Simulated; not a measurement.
Consider the formal exchange of groups at the Si–C bond: `O=C=C[SiH3]` + `C[CH2][AlH][Br]` → `[SiH3][CH2][AlH][Br]` + `CC=C=O`.

Isolated molecules relaxed with PBE0-D4/def2-TZVP; ΔE leaves out vibrations. CCSD(T)/CBS adds triple-zeta CCSD(T) − MP2 to the extrapolated MP2 energy (def2 sets, frozen cores). DFT in def2-TZVPP. B3LYP here is the variant with VWN-RPA as its local correlation; programs differ in this. For Br outer-core shells are correlated without core-valence functions, which leaves a few kJ/mol of doubt a bond. Scalar relativity is left out up to krypton. Each species was taken in one conformer, which may not be the lowest.

Q: Is it downhill or uphill in electronic energy at CCSD(T)/CBS, and by how much? (Estimate.)

A: the program gave: Uphill: ΔE = +8.7 kJ/mol.

Q: What do these levels give: r2SCAN-D4, PBE0-D4, B3LYP-D4, ωB97X-V, B2PLYP, r2SCAN, HF/def2-TZVPP, SCS-MP2/def2-TZVPP, HF/def2-QZVPP, MP2/def2-QZVPP, MP2/CBS(def2), CCSD/CBS(def2)? (Estimate.)

A: Computed: r2SCAN-D4 10.4, PBE0-D4 8.3, B3LYP-D4 10.1, ωB97X-V 9.3, B2PLYP 11.1, r2SCAN 10.5, HF/def2-TZVPP 11.4, SCS-MP2/def2-TZVPP 11.2, HF/def2-QZVPP 11.3, MP2/def2-QZVPP 11.6, MP2/CBS(def2) 11.6, CCSD/CBS(def2) 8.4 kJ/mol.

Largest T1 diagnostic among the species: 0.016.

Wall-clock times of runs on species here (8 to 10 atoms): PBE0-D4/def2-TZVPP single point (4 runs), 1.6 to 3.6 s each; PBE0-D4/def2-TZVP vibrational analysis (3 runs), 58 to 99 s each. They ran on 2 to 4 threads of Arm Neoverse V1 or Arm Neoverse V2 (where recorded). Some hosts were shared with other jobs. The program was a development build.
